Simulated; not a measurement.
Match the barriers

Saddle point of CH9NOSi, singlet (CH₇NSi ([CH3][SiH2][NH2]) + H₂O → CH₆OSi ([CH3][SiH2][OH]) + NH₃; bonds formed: Si1–O7, N2–H6; bonds broken: Si1–N2, H6–O7), PBE0-D4/def2-TZVP structure:

Si1  (-0.623, 0.071, 0.224)
N2  (0.467, -1.384, 0.728)
H3  (-1.928, -0.302, -0.392)
H4  (-1.116, 0.330, 1.643)
C5  (0.223, 1.699, -0.126)
H6  (0.596, -1.464, -0.463)
O7  (0.255, -0.718, -1.458)
H8  (-0.032, -2.122, 1.209)
H9  (1.281, -1.135, 1.276)
H10  (1.226, 1.690, 0.315)
H11  (-0.326, 2.517, 0.347)
H12  (0.335, 1.882, -1.193)
H13  (-0.359, -1.064, -2.108)
(Å)

Basis: def2-TZVPP, with def2-QZVPP for the basis limit; cores frozen in the correlated methods. Extrapolation: Hartree–Fock as exp(−7.88 √X), correlation as X^−2.97. Four methods, as single points on the PBE0-D4 structures, gave these electronic barriers from the start structure: 0.985, 1.105, 1.177, 1.774 eV.

Q: The methods were, in alphabetical order, HF, MP2, PBE-D4, PBE0-D4. Which gave which? (A judgement: the text doesn't fix the answer.)

A: Computed: PBE-D4 0.985; PBE0-D4 1.105; MP2 1.177; HF 1.774 eV. For comparison, CCSD(T) at an estimated basis limit (MP2 extrapolated from triple and quadruple zeta, plus CCSD(T) − MP2 in triple zeta) gives 1.240 eV.

T1 diagnostic: at most 0.011.

The step is the kind of ligand exchange by which a precursor binds to a hydroxyl group, or is hydrolysed, in atomic layer deposition of oxides.

Labels in which every atom is bracketed show which atoms are joined, not bond orders.

For scale, one of the runs: CCSD(T)/def2-TZVPP, 261 basis functions, launched by `dft run in.yaml --threads 4 --pin off --events-out ev --progress --plain --max-ram 9574MiB`. The run took 2.8 min on 4 CPU threads of an Arm Neoverse V1 (shared host), with 6.3 GiB of host memory at its peak.
